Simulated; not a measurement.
Geometry optimisation, DFT PBE, scalar-relativistic, plane waves, PAW.

Input:

```yaml
crystal:
  lattice:
    - [11.18, 0.0, 0.0]
    - [0.0, 16.77, 0.0]
    - [0.0, 0.0, 19.385]
  atoms:
    - { symbol: Rb, position: [0.25, 0.16666667, 0.05158628] }
    - { symbol: Rb, position: [0.75, 0.16666667, 0.05158628] }
    - { symbol: Rb, position: [0.25, 0.5, 0.05158628] }
    - { symbol: Rb, position: [0.75, 0.5, 0.05158628] }
    - { symbol: Rb, position: [0.25, 0.83333333, 0.05158628] }
    - { symbol: Rb, position: [0.75, 0.83333333, 0.05158628] }
    - { symbol: Rb, position: [0.0, 0.0, 0.19576993] }
    - { symbol: Rb, position: [0.5, 0.0, 0.19576993] }
    - { symbol: Rb, position: [0.0, 0.33333333, 0.19576993] }
    - { symbol: Rb, position: [0.5, 0.33333333, 0.19576993] }
    - { symbol: Rb, position: [0.0, 0.66666667, 0.19576993] }
    - { symbol: Rb, position: [0.5, 0.66666667, 0.19576993] }
    - { symbol: Rb, position: [0.25, 0.16666667, 0.33995357] }
    - { symbol: Rb, position: [0.75, 0.16666667, 0.33995357] }
    - { symbol: Rb, position: [0.25, 0.5, 0.33995357] }
    - { symbol: Rb, position: [0.75, 0.5, 0.33995357] }
    - { symbol: Rb, position: [0.25, 0.83333333, 0.33995357] }
    - { symbol: Rb, position: [0.75, 0.83333333, 0.33995357] }
    - { symbol: Rb, position: [0.0, 0.0, 0.48413722] }
    - { symbol: Rb, position: [0.5, 0.0, 0.48413722] }
    - { symbol: Rb, position: [0.0, 0.33333333, 0.48413722] }
    - { symbol: Rb, position: [0.5, 0.33333333, 0.48413722] }
    - { symbol: Rb, position: [0.0, 0.66666667, 0.48413722] }
    - { symbol: Rb, position: [0.5, 0.66666667, 0.48413722] }
    - { symbol: C, position: [0.16666667, 0.22222222, 0.56254836] }
    - { symbol: H, position: [0.33333333, 0.11111111, 0.46814547] }
    - { symbol: H, position: [0.10697368, 0.17537844, 0.59143668] }
    - { symbol: H, position: [0.25718877, 0.21055525, 0.59143668] }
basis:
  ecutwfc: 420.0
kpoints:
  mp_grid: { grid: [2, 1, 1] }
hamiltonian:
  xc: pbe
scf:
  occupations: { method: gaussian, width: 0.1 }
  lower_state_search: "off"
relax:
  f_tol: 0.03
  max_steps: 60
  adjacent_minimum: "off"
  constraints: [{ sites: [0, 1, 2, 3, 4, 5] }]
output:
  write_density: true
  write_potential: true
  elf: true
  volumetric_format: npy
```

Command:

```bash
$ dft run input.yaml --threads 4 --pin off --max-ram 10240MiB --backend cpu --events-out ev --progress --plain --runs-dir out
```

Task: Where does it end, and by what steps?

Result: The forces met the threshold. The force dipped under the threshold on the way, but the program's further checks kept it going. Limits of this set-up: coarse k mesh, slab without dipole correction, odd electron count without spin. After 23 steps the energy has fallen by 2.150 eV; H26 moved furthest, 2.10 Å. Joined: Rb13–C25 (4.51 → 2.90 Å), Rb13–H28 (4.93 → 2.93 Å), Rb14–H26 (5.36 → 2.75 Å), Rb19–C25 (4.44 → 3.05 Å), Rb21–H27 (3.57 → 2.91 Å), Rb22–C25 (4.44 → 3.04 Å).

```tsv
step	energy less start (eV)	largest force component (eV/Å)	accepted
0	0.0000	1.070	yes
1	-0.1854	0.474	yes
2	-0.4020	0.214	yes
3	-0.6104	0.358	yes
4	-0.8563	0.518	yes
5	-1.1201	0.595	yes
6	-1.3612	0.559	yes
7	-1.5533	0.295	yes
8	-1.6979	0.434	yes
9	-1.7982	0.337	yes
10	-1.8719	0.168	yes
11	-1.9548	0.177	yes
12	-2.0322	0.108	yes
13	-2.0916	0.083	yes
14	-2.1254	0.034	yes
15	-2.1360	0.045	yes
16	-2.1393	0.149	yes
17	-2.1440	0.120	yes
18	-2.1481	0.021	yes
19	-2.1481	0.020	yes
20	-2.1491	0.020	yes
21	-2.1496	0.031	yes
22	-2.1500	0.004	yes
23	-2.1500	0.004	yes
```

```xyz
28
Lattice="11.1800 0.0000 0.0000 0.0000 16.7700 0.0000 0.0000 0.0000 19.3850" Properties=species:S:1:pos:R:3
Rb 2.795 2.795 1.000
Rb 8.385 2.795 1.000
Rb 2.795 8.385 1.000
Rb 8.385 8.385 1.000
Rb 2.795 13.975 1.000
Rb 8.385 13.975 1.000
Rb -0.026 0.079 4.149
Rb 5.585 -0.099 3.998
Rb -0.036 5.611 4.164
Rb 5.576 5.703 3.947
Rb -0.108 11.090 4.176
Rb 5.692 11.167 4.106
Rb 3.050 2.812 7.402
Rb 7.975 2.852 7.221
Rb 2.908 8.423 7.159
Rb 8.245 8.200 7.502
Rb 2.724 13.911 6.982
Rb 8.496 14.080 7.250
Rb 0.434 0.615 10.080
Rb 5.401 0.149 9.845
Rb 0.414 5.104 9.875
Rb 4.872 4.639 10.395
Rb 0.041 11.154 10.099
Rb 5.529 11.434 10.249
C 2.311 3.015 10.202
H 5.659 2.587 8.678
H 1.957 3.076 11.271
H 3.144 2.250 10.275
```

Run time: 6.9 min on 4 threads of Arm Neoverse V1 (shared host), peak memory 4.9 GiB.
